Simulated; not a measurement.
Harmonic frequencies (cm⁻¹) at PBE0-D4/def2-TZVP from the program: 280, 401, 474, 520, 628, 664, 800, 1046, 1197, 1391, 1504, 1647, 3624, 3768, 3794.

Each molecule was computed in one conformer, which needn't be the lowest.

**Question.** Which molecule is it?
A. `FC1=[CH][InH][S]1`
B. `CN=S=O`
C. `CC=S`
D. `NC(O)=S`

**Answer.** D.

Wall times of runs on species here: PBE0-D4/def2-TZVP vibrational analysis (4 runs), 28 s to 1.8 min each. They ran on 2 to 4 threads of AMD EPYC 7R13 or Arm Neoverse V1, plus one NVIDIA H100 GPU for one of the runs. Shared hosts and GPUs; development build.
